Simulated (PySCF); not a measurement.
**Cost against result**

Saddle point of CH4BFO, closed shell (CH₄BFO ([CH3][O][BH][F]) → CH₃BO ([BH]1[CH2][O]1) + HF; bonds formed: B1–C4, F2–H5; bonds broken: B1–F2, C4–H5), PBE0-D4/def2-TZVP structure:

```tsv
atom	x (Å)	y (Å)	z (Å)
B1	-0.3118	-0.7646	0.1865
F2	-0.2033	-0.8025	-1.5320
O3	-1.0917	0.2193	0.6795
C4	0.2277	0.7447	0.3178
H5	0.4171	-0.0839	-0.9794
H6	-0.0413	-1.8590	0.5449
H7	0.1372	1.5743	-0.3845
H8	0.8661	0.9717	1.1670
```

Barriers are electronic and count from the start structure reached by relaxing down the imaginary mode.

PySCF 2.14 with density fitting (its default auxiliary sets; JK sets also for MP2 and CCSD(T)); basis: as named in each row; cores frozen in the correlated methods. B3LYP uses VWN-RPA correlation. Extrapolation: Hartree–Fock as exp(−7.88 √X), correlation as X^−2.97.

Times are rough, for one single point on 4 threads of a shared host (Arm Neoverse V2).

The estimate by CCSD(T) at an estimated basis limit (MP2 extrapolated from triple and quadruple zeta, plus CCSD(T) − MP2 in triple zeta) is 377.7 kJ/mol.

```tsv
method	basis	time (s)	barrier (kJ/mol)	method less estimate
HF	STO-3G	under 1	558.9	181.2
B3LYP-D4	6-31G	2	411.3	33.6
PBE0-D4	def2-SVP	3	357.2	-20.5
PBE-D4	def2-SVP	4	330.0	-47.7
MP2	def2-QZVPP	4	369.2	-8.5
SPW92	def2-TZVPP	7	315.7	-62.0
PBE0-D4	def2-TZVPP	9	356.8	-20.9
B3LYP-D4	def2-TZVPP	9	379.1	1.4
BHLYP-D4	def2-TZVPP	9	411.8	34.1
PBE-D4	def2-TZVPP	9	330.2	-47.5
CCSD(T)	def2-SVP	11	389.2	11.5
r2SCAN-D4	def2-TZVPP	22	354.3	-23.4
wB97M-V	def2-TZVPP	120	367.1	-10.6
CCSD(T)	def2-TZVPP	250	378.8	1.1
```

All methods are single points on the PBE0-D4 structures.

The T1 diagnostic stays at or below 0.016.

Labels in which every atom is bracketed show which atoms are joined, not bond orders.
